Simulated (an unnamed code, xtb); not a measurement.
Final energies of C2H9FSi2, multiplicity 1 in kcal/mol relative to the start "C[SiH2]C[SiH2]F", each level at its own relaxed geometry (xtb for GFN2-xTB, else the unnamed code in def2-TZVP; the unnamed code runs restricted). A star marks a level that ends at another structure (bonds, symmetry or shape) than B3LYP (VWN5). A few starts can't show that the lowest structure is among them.

Each isomer stands in the conformation that its start led to.

The structure taken as zero, at B3LYP (VWN5)/def2-TZVP:

```xyz
14

Si     1.8163     0.6994     0.6549
C      0.9382    -0.7064    -0.1843
Si    -0.9193    -0.8726     0.1192
C     -1.8943     0.5182    -0.6812
F      3.3726     0.6994     0.2357
H      1.2647     2.0120     0.2482
H      1.7626     0.5641     2.1274
H      1.4135    -1.6397     0.1381
H      1.1024    -0.6282    -1.2650
H     -1.3735    -2.1769    -0.4281
H     -1.1761    -0.8875     1.5832
H     -1.7248     0.5471    -1.7603
H     -1.6171     1.4920    -0.2719
H     -2.9651     0.3790    -0.5160
```
Charge 0, spin multiplicity 1.

Some of these ends are very flat (a mode under 20 cm⁻¹), so their symmetry is not resolved and earns no star.

```csv
start,ends at B3LYP (VWN5) as,GFN2-xTB,PBE,B3LYP (VWN5)
C[C@H](F)[SiH2][SiH3],same bonds (C1),45.1,60.3,64.5
FCC[SiH2][SiH3],same bonds (C1),45.2,57.2,61.4
CC[SiH2][SiH2]F,same bonds (C1),1.4,14.6,16.6
C[SiH2][Si@@H](C)F,same bonds (C1),6.3*,-0.1,2.1
C[Si@H]([SiH3])CF,same bonds (C1),51.9,53.5,57.8
C[C@@H]([SiH3])[SiH2]F,same bonds (C1),-2.5,14.3,14.5
C[SiH2]C[SiH2]F,same bonds (C1),0.0,0.0,0.0
```

* C[SiH2][Si@@H](C)F, GFN2-xTB: same bonds (C1); against B3LYP (VWN5): Si–Si 2.31 against 2.36 Å; C–Si–Si–F torsions 177° against 59°.
